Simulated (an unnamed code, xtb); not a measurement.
One start relaxed at several levels (xtb for GFN2-xTB, else the unnamed code in def2-TZVP; the unnamed code runs restricted): H6S2Si2 (intended: SMILES [SiH3][SiH](S)S), torsions set: H5-Si1-Si2-S3 = -60 deg, S4-Si2-S3-H9 = 120 deg, S3-Si2-S4-H10 = 60 deg.

```xyz
10

Si     0.4983    -1.4407     0.3158
Si    -0.5837     0.4511    -0.1687
S      0.1151     2.0202     1.1182
S     -0.2091     0.9813    -2.2145
H      1.9411    -1.2433     0.1130
H      0.0181    -2.5120    -0.5694
H      0.2401    -1.8056     1.7165
H     -2.0270     0.2564     0.0324
H     -1.1712     2.2278     1.6500
H      1.1782     1.0648    -1.9933
```
Charge 0, spin multiplicity 1.

Bonds are judged by distance (1.2 times the sum of covalent radii, 1.32 for bridging hydrogen, 1.5 where pieces are held stiffly; atoms across a flat four-ring of two O, N, S or halogen bridges, and doubly bridged s-block atoms, are not joined).

```csv
level,first stationary point,lowering from it (kcal/mol),final structure,point group,Si–Si bonds (Å),S–Si bonds (Å),Si–H bonds (Å),lowest mode (cm⁻¹),"rough cost (core-s, shared machine)"
GFN2-xTB,minimum,0.0,same bonds,C1,2.319,2.172 to 2.173,1.458 to 1.465,30,-
B3LYP (VWN5)-D3(BJ),minimum,0.0,same bonds,C1,2.342,2.152 to 2.153,1.481 to 1.483,85,200
```
